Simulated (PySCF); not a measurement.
Isomers of C9H14, mass 122.110 u with the commonest isotopes. The calculation used PBE0/pcSseg-1 in PySCF (dipole) on a GFN2-xTB geometry, gas phase. One conformer each, none proved a minimum here; rigid rotors.

Problem. Order these by radius of gyration √(Σ m r²/M), largest first.
A. `[CH3:1][CH2:2][C:3]1=[C:4]([CH3:5])[CH2:6][CH2:7][CH:8]=[CH:9]1` with C1–C2–C3–C4 89°, C3–C4–C6–C7 36°, C4–C6–C7–C8 -47°, C6–C7–C8–C9 32°, C2–C3–C9–C8 162°
B. `[CH3:1][CH:2]([CH3:3])[C:4]1=[CH:5][CH2:6][C@@H:7]2[CH2:8][C@H:9]12` with C1–C2–C4–C5 118°
C. `[CH2:1]=[CH:2][C:3](=[CH2:4])[C:5](=[CH2:6])[CH2:7][CH2:8][CH3:9]` with C1–C2–C3–C4 -173°, C2–C3–C5–C6 62°, C3–C5–C7–C8 69°, C5–C7–C8–C9 -177°
D. `[CH3:1][CH:2]([CH3:3])[C:4]1=[CH:5][CH2:6][CH:7]=[CH:8][CH2:9]1` with C1–C2–C4–C5 -127°, C4–C5–C6–C7 10°, C5–C6–C7–C8 -10°, C7–C8–C9–C4 12°, C2–C4–C9–C8 168°
E. tetramethylcyclopentadiene, `CC1=C(C)C(C)=C(C)C1`

Solution. C (2.247 Å), D (2.183 Å), E (2.146 Å), A (2.108 Å), B (2.083 Å).

Problem. Order these by rotational constant A, smallest first.
A. `[CH2:1]=[CH:2][C:3](=[CH2:4])[C:5](=[CH2:6])[CH2:7][CH2:8][CH3:9]` with C1–C2–C3–C4 -173°, C2–C3–C5–C6 62°, C3–C5–C7–C8 69°, C5–C7–C8–C9 -177°
B. `CC1=C(C)C(C)=C(C)C1` (tetramethylcyclopentadiene)
C. `[CH3:1][CH2:2][C:3]1=[C:4]([CH3:5])[CH2:6][CH2:7][CH:8]=[CH:9]1` with C1–C2–C3–C4 89°, C3–C4–C6–C7 36°, C4–C6–C7–C8 -47°, C6–C7–C8–C9 32°, C2–C3–C9–C8 162°
D. `[CH3:1][CH:2]([CH3:3])[C:4]1=[CH:5][CH2:6][C@@H:7]2[CH2:8][C@H:9]12` with C1–C2–C4–C5 118°
E. `[CH3:1][CH:2]([CH3:3])[C:4]1=[CH:5][CH2:6][CH:7]=[CH:8][CH2:9]1` with C1–C2–C4–C5 -127°, C4–C5–C6–C7 10°, C5–C6–C7–C8 -10°, C7–C8–C9–C4 12°, C2–C4–C9–C8 168°
F. `[CH2:1]=[CH:2][C:3](=[CH2:4])[CH:5]1[CH2:6][CH2:7][CH2:8][CH2:9]1` with C1–C2–C3–C4 175°, C2–C3–C5–C6 169°, C3–C5–C6–C7 168°, C5–C6–C7–C8 -37°, C6–C7–C8–C9 14°, C7–C8–C9–C5 14°

Solution. A (2106 MHz), B (2203 MHz), C (2280 MHz), F (2789 MHz), D (2970 MHz), E (3125 MHz).

Problem. Order these by out-of-plane moment Σ m c² = (Ia + Ib − Ic)/2, largest first.
A. `[CH2:1]=[CH:2][C:3](=[CH2:4])[C:5](=[CH2:6])[CH2:7][CH2:8][CH3:9]` with C1–C2–C3–C4 -173°, C2–C3–C5–C6 62°, C3–C5–C7–C8 69°, C5–C7–C8–C9 -177°
B. `[CH3:1][CH:2]([CH3:3])[C:4]1=[CH:5][CH2:6][CH:7]=[CH:8][CH2:9]1` with C1–C2–C4–C5 -127°, C4–C5–C6–C7 10°, C5–C6–C7–C8 -10°, C7–C8–C9–C4 12°, C2–C4–C9–C8 168°
C. `[CH2:1]=[CH:2][C:3](=[CH2:4])[CH:5]1[CH2:6][CH2:7][CH2:8][CH2:9]1` with C1–C2–C3–C4 175°, C2–C3–C5–C6 169°, C3–C5–C6–C7 168°, C5–C6–C7–C8 -37°, C6–C7–C8–C9 14°, C7–C8–C9–C5 14°
D. `[CH3:1][CH2:2][C:3]1=[C:4]([CH3:5])[CH2:6][CH2:7][CH:8]=[CH:9]1` with C1–C2–C3–C4 89°, C3–C4–C6–C7 36°, C4–C6–C7–C8 -47°, C6–C7–C8–C9 32°, C2–C3–C9–C8 162°
E. `[CH3:1][CH:2]([CH3:3])[C:4]1=[CH:5][CH2:6][C@@H:7]2[CH2:8][C@H:9]12` with C1–C2–C4–C5 118°
F. tetramethylcyclopentadiene (`CC1=C(C)C(C)=C(C)C1`)

Solution. A (115.26 u·Å²), E (62.72 u·Å²), B (57.28 u·Å²), C (35.84 u·Å²), D (34.52 u·Å²), F (7.81 u·Å²).

```csv
SMILES,point group,Ia (u·Å²),Ib (u·Å²),Ic (u·Å²),κ,μa (D),μb (D),μc (D)
CC(C)C1=CCC=CC1,C1,161.70,477.24,524.37,-0.91,0.23,0.03,0.09
CC(C)C1=CC[C@@H]2C[C@H]12,C1,170.18,422.44,467.17,-0.88,0.05,0.12,0.13
C=CC(=C)C(=C)CCC,C1,239.93,492.08,501.49,-0.96,0.30,0.21,0.16
CCC1=C(C)CCC=C1,C1,221.62,355.37,507.95,-0.34,0.05,0.46,0.24
C=CC(=C)C1CCCC1,C1,181.22,438.58,548.13,-0.75,0.34,0.09,0.00
CC1=C(C)C(C)=C(C)C1,C2v,229.46,340.60,554.44,-0.11,0.00,0.15,0.00
```

Time and hardware: 6 timed runs behind this (PBE0/pcSseg-1 NMR shielding; inputs of 23 atoms) needed 34 to 76 s of wall time each (median 45 s), on one thread of Arm Neoverse V1 or Arm Neoverse V2 (where recorded). Some hosts were shared, so the times are rough.
